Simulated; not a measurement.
Reactions of CH₇FSiSn, SMILES `F[CH]([SiH3])[SnH3]`.

Calculated with an electronic-structure code (gas phase, PBE0-D4/def2-TZVP geometries, no zero-point term in ΔE). CCSD(T)/CBS adds triple-zeta CCSD(T) − MP2 to the extrapolated MP2 energy (def2 sets, frozen cores). This one scheme is used for every species, atoms too. Functionals use def2-TZVPP. No spin–orbit coupling; open shells (•) take unrestricted orbitals. Spin–orbit coupling would lower the free atoms: a little for C, F, Si; strongly for Sn. Elements past krypton have def2 core potentials. For Se, Sn outer-core shells are correlated without core-valence functions, so the limit isn't a true one: a few kJ/mol of doubt a bond, and 10 to 20 or more in all where bonds break to atoms. Scalar relativity is left out up to krypton. Each species was taken in one conformer, which may not be the lowest.

```tsv
reaction	CCSD(T)/CBS(def2) (kJ/mol)
`F[CH]([SiH3])[SnH3]` + NH₃ → `N[CH](F)[SnH3]` + SiH₄	24
`F[CH]([SiH3])[SnH3]` → C• + F• + 7 H• + Si• + Sn•	3232
`F[CH]([SiH3])[SnH3]` → `F[CH2][SnH3]` + `[SiH2]`	?
`F[CH]([SiH3])[SnH3]` + `B[SiH2]F` → `F[SiH2][BH][SnH3]` + `FC[SiH3]`	?
`F[CH]([SiH3])[SnH3]` + H₂Se → `[SeH][SnH3]` + `FC[SiH3]`	-104
`F[CH]([SiH3])[SnH3]` + `C#N` → `N#[C][SnH3]` + `FC[SiH3]`	-53
`F[CH]([SiH3])[SnH3]` → `C[SiH2][SnH2][F]`	-229
`F[CH]([SiH3])[SnH3]` → `[CH]F` + `[SiH3][SnH3]`	323
`F[CH]([SiH3])[SnH3]` + CH₄ → `C[CH]([SiH3])[SnH3]` + H–F	-75
`F[CH]([SiH3])[SnH3]` + `SS` → `FC([SiH3])SS` + `[SnH4]`	?
```

Problem. Fill in the missing values. (Best estimate.)

Solution. The calculation gave: `F[CH]([SiH3])[SnH3]` → `F[CH2][SnH3]` + `[SiH2]`: +226.1 kJ/mol; `F[CH]([SiH3])[SnH3]` + `B[SiH2]F` → `F[SiH2][BH][SnH3]` + `FC[SiH3]`: -29.8 kJ/mol; `F[CH]([SiH3])[SnH3]` + `SS` → `FC([SiH3])SS` + `[SnH4]`: +0.3 kJ/mol.

Largest T1 diagnostic: 0.018, for `[CH]F`.

Wall times of runs on species here (2 to 14 atoms): PBE0-D4/def2-TZVPP single point (22 runs), 0.15 to 4 s each on 2 to 4 threads, plus one NVIDIA H100 GPU for one of the runs; PBE0-D4/def2-TZVP vibrational analysis (18 runs), 0.9 s to 6.5 min each on 2 to 4 threads. They ran on various AMD EPYC, Arm Neoverse and Intel Xeon processors (where recorded). Some hosts and some GPUs were shared, so the times are rough. The program was a development build.
